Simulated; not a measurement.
`NB1N=C1O`. Charge 0, multiplicity 1.

Cartesian coordinates in Å:
```
N -0.4980 0.7447 1.5288
B -0.2341 0.1979 0.2856
N -0.7528 -0.0521 -1.0396
C 0.4476 -0.4710 -0.8100
O 1.3250 -1.1001 -1.5607
H -1.3743 1.1859 1.7465
H 0.1642 0.7340 2.2826
H 0.9224 -1.2392 -2.4333
```

Problem. List the harmonic frequencies (cm⁻¹, unscaled) at PBE0-D4/def2-TZVP. (An estimate is asked.)

Solution. Computed: 251, 294, 394, 476, 499, 564, 650, 726, 848, 1014, 1215, 1412, 1534, 1611, 1852, 3637, 3711, 3736.

Problem. Is this a minimum?

Solution. Yes, all 18 modes are real.

Problem. Give the ideal-gas thermochemistry at 298.15 K and 1 bar (rigid rotor, harmonic oscillator; point group Cs, symmetry number 1).

Solution. Zero-point energy 146.1 kJ/mol; H(298) − E = 161.9 kJ/mol; entropy 295.7 J/(mol·K), of which translation 161.8, rotation 104.4, vibration 29.5; G(298) − E = 73.7 kJ/mol.

Wall times of runs on this molecule (8 atoms): PBE0-D4/def2-TZVP relaxation, 24 s; PBE0-D4/def2-TZVP vibrational analysis, 1.9 min. They ran on 2 threads of Arm Neoverse V1. The hosts were shared with other jobs. The program was a development build.
